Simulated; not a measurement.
Trial structure: [disilylmethane]+ (intended: bonds 2 C–H, 2 C–Si, 6 H–Si), all coordinates scaled by 0.88.

```xyz
11

Si     1.2720     0.6393     0.0120
C      0.2032    -0.6411    -0.1137
Si    -1.4054    -0.2182     0.0627
H      2.4844     0.2202    -0.1366
H      1.0144     1.5094    -0.9032
H      1.1571     1.1864     1.1730
H      0.4271    -1.3011     0.5458
H      0.3230    -1.0659    -0.9657
H     -1.7327     0.6296    -0.8509
H     -1.5898     0.3065     1.2252
H     -2.1533    -1.2651    -0.0487
```
Charge +1, spin multiplicity 2.

The numbers are results of PBE/def2-TZVP, unrestricted, not measurements.

After 8 energy evaluations the energy has fallen by 141.9 kcal/mol and the intended bonds are there. The end point (C2v): first-order saddle, 108i cm⁻¹. The lowest imaginary mode moves mainly H4, H11, H5, H10, H9. The symmetry of the start probably held the run here.
Displaced along the imaginary mode, the structure relaxes by a further 0.47 kcal/mol and now the bonds are those of the previous point (now against before: another conformation, H–Si–C–Si torsions 43/85/157° against 65/180°). The end point (C2): minimum.

Final geometry:
```xyz
11

Si     1.2575     0.7815     0.1363
C      0.2850    -0.8992    -0.1595
Si    -1.4855    -0.0620    -0.0087
H      2.4838     0.2180    -0.5565
H      0.6492     1.9059    -0.6230
H      1.3983     1.0152     1.5917
H      0.5584    -1.6096     0.6314
H      0.3793    -1.3492    -1.1563
H     -1.8767     0.4945    -1.3239
H     -1.5394     0.9029     1.1213
H     -2.1098    -1.3980     0.3472
```

Another start of this set ends 17.5 kcal/mol lower at this level (CH5Si + H3Si, closest contact Si···Si 2.67 Å; Cs). At the end point <S²> = 0.75. Bonds are judged by distance (1.2 times the sum of covalent radii, 1.32 for bridging hydrogen, 1.5 where pieces are held stiffly; atoms across a flat four-ring of two O, N, S or halogen bridges, and doubly bridged s-block atoms, are not joined).
